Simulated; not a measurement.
The numbers below are computed, except where a source is named.
Species: Ds. Configuration: [Hg] 5f14 6p5 6d9 7s2 (a chosen configuration; the ground configuration is not known). Level of theory: Dirac Kohn-Sham, PBEsol, spin-unpolarised, spherical densities, finite nucleus; open shells fill j = l - 1/2 first; Fermi nuclear charge, rms radius 6.05 fm (estimated from 0.836 A^(1/3) + 0.57 fm) (a radial shooting solver on a logarithmic mesh with Libxc functionals).

Radial electron density D(r) = 4 pi r^2 rho(r):

```
   r/bohr * D(r) (the largest magnitude, 225, reaches the edge; | marks zero)
0.0005377 |       *
 0.000631 |         *
0.0007405 |           *
0.0008759 |             *
 0.001028 |                *
 0.001206 |                  *
 0.001416 |                     *
 0.001661 |                         *
 0.001949 |                             *
 0.002288 |                                *
 0.002706 |                                    *
 0.003176 |                                        *
 0.003727 |                                           *
 0.004373 |                                             *
 0.005132 |                                               *
 0.006023 |                                               *
 0.007068 |                                              *
 0.008361 |                                             *
 0.009811 |                                          *
  0.01151 |                                        *
  0.01351 |                                       *
  0.01586 |                                        *
  0.01861 |                                           *
  0.02184 |                                               *
  0.02583 |                                                   *
  0.03031 |                                                     *
  0.03557 |                                                     *
  0.04174 |                                                 *
  0.04899 |                                             *
  0.05749 |                                            *
  0.06746 |                                               *
   0.0798 |                                                    *
  0.09365 |                                                      *
   0.1099 |                                                  *
    0.129 |                                          *
   0.1513 |                                     *
   0.1776 |                                      *
   0.2084 |                                          *
   0.2465 |                                       *
   0.2893 |                              *
   0.3395 |                     *
   0.3984 |                *
   0.4676 |                *
   0.5487 |                *
   0.6439 |              *
   0.7617 |          *
   0.8939 |       *
    1.049 |     *
    1.231 |   *
    1.445 |  *
    1.695 | *
    1.989 | *
    2.353 |*
    2.762 |*
    3.241 *
    3.803 *
    4.463 *
    5.237 *
    6.146 *
     7.27 *
    8.532 *
```

D(r) has 5 maxima, at r = 0.00588, 0.0318, 0.0914, 0.217, 0.502 bohr, and minima at 0.0138, 0.0557, 0.158, 0.428 bohr, inside which lie 2.23, 10.56, 30.23, 63.50 electrons.

The run behind this took 0.31 s of wall time on one thread (processor not recorded).
